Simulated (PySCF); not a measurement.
Ge(F)(Me) (CH3FGe), SMILES [CH3][Ge][F] (connectivity only; charge and spin as stated), neutral, multiplicity 1. Atoms are numbered in the order given.

```xyz
6

Ge     0.4522     0.1545     0.0000
F     -1.0235     1.1501     0.0000
C     -0.5159    -1.5938     0.0000
H      0.1616    -2.4488     0.0000
H     -1.1629    -1.6423    -0.8810
H     -1.1629    -1.6423     0.8810
```
Charge 0, spin multiplicity 1.

Geometry optimised at B3LYP-D3(BJ)/def2-TZVP.

Computed with M06-2X/def2-TZVPD run with PySCF.

Mulliken values depend strongly on the basis, most of all with diffuse functions as here. ESP charges are fitted to the potential on shells at 1.4 to 2.0 van der Waals radii. Atomic charges (e):

```json
[
 {"atom": "Ge1", "Mulliken": "0.55", "ESP fit": "0.24", "meta-Löwdin": "0.77", "IAO": "0.84"},
 {"atom": "F2", "Mulliken": "-0.42", "ESP fit": "-0.29", "meta-Löwdin": "-0.55", "IAO": "-0.57"},
 {"atom": "C3", "Mulliken": "-1.17", "ESP fit": "-0.08", "meta-Löwdin": "-0.60", "IAO": "-0.74"},
 {"atom": "H4", "Mulliken": "0.38", "ESP fit": "0.01", "meta-Löwdin": "0.12", "IAO": "0.15"},
 {"atom": "H5", "Mulliken": "0.32", "ESP fit": "0.06", "meta-Löwdin": "0.13", "IAO": "0.16"},
 {"atom": "H6", "Mulliken": "0.32", "ESP fit": "0.06", "meta-Löwdin": "0.13", "IAO": "0.16"}
]
```
